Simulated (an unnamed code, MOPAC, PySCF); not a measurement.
Two conformers of C4H6S (SMILES C=CSC=C), B3LYP-D3(BJ)/def2-TZVP minima.
Conformer 1 (charge 0, multiplicity 1):
```xyz
11

C      2.27515    -0.31949    -0.09485
C      1.10543     0.05724     0.40943
S      0.16282     1.38706    -0.24097
C     -1.48581     0.82669    -0.03454
C     -1.91168    -0.40458     0.23256
H      2.87410    -1.06909     0.40574
H      2.67438     0.11342    -1.00297
H      0.70415    -0.39053     1.31212
H     -2.18902     1.64352    -0.15208
H     -2.96888    -0.59731     0.35525
H     -1.24063    -1.24694     0.32813
```
Conformer 2 (charge 0, multiplicity 1):
```xyz
11

C      2.62646    -0.19837    -0.31095
C      1.33688    -0.27758    -0.00033
S      0.06732     0.56916    -0.86500
C     -1.36154     0.06878     0.02063
C     -2.59695     0.44815    -0.28860
H      3.35949    -0.74788     0.26300
H      2.98937     0.40531    -1.13291
H      0.99654    -0.88919     0.82726
H     -1.17088    -0.58568     0.86332
H     -2.81132     1.10085    -1.12513
H     -3.43538     0.10645     0.30215
```

No zero-point or thermal terms.

Correlated levels freeze the cores. CBS: X⁻³ extrapolation of the correlation energy, Hartree–Fock from the larger set. Rows in 6-311+G**, 6-31G* carry no dispersion term and start afresh at each structure (6-31G* with six Cartesian d functions). MP2/6-31G* freezes PySCF's default core. The state that AM1, PM6, PM7 reach isn't checked; PM7 holds dispersion and hydrogen-bond terms.

The values were computed with the unnamed code (Gaussian orbitals); MOPAC for AM1, PM6, PM7 (differences of heats of formation); PySCF for 6-311+G** rows, 6-31G* rows, the dispersion terms. Values without a source in brackets are computed.

Other levels give for the electronic energy of conformer 2 less that of conformer 1: PBE/def2-TZVPP 0.23; B3LYP/def2-TZVPP 0.27; B3LYP-D3(BJ)/def2-TZVPP 0.78; wB97M-V/def2-TZVPP 0.91; MP2/CBS(cc-pV(T+d)Z, cc-pV(Q+d)Z) + ΔCCSD(T)/cc-pV(T+d)Z 1.12 kcal/mol.

What do these common cheap choices give for the same quantity: AM1, PM6, PM7, HF/6-31G*, BP86/6-31G*, B3LYP/6-311+G**, M06-2X/6-31G*, MP2/6-31G*?

AM1 -0.32; PM6 0.09; PM7 0.19; HF/6-31G* 1.29; BP86/6-31G* 0.66; B3LYP/6-311+G** 0.64; M06-2X/6-31G* 1.43; MP2/6-31G* 1.99 kcal/mol. They span -0.32 to 1.99 kcal/mol.

The unnamed code is a first-principles code.
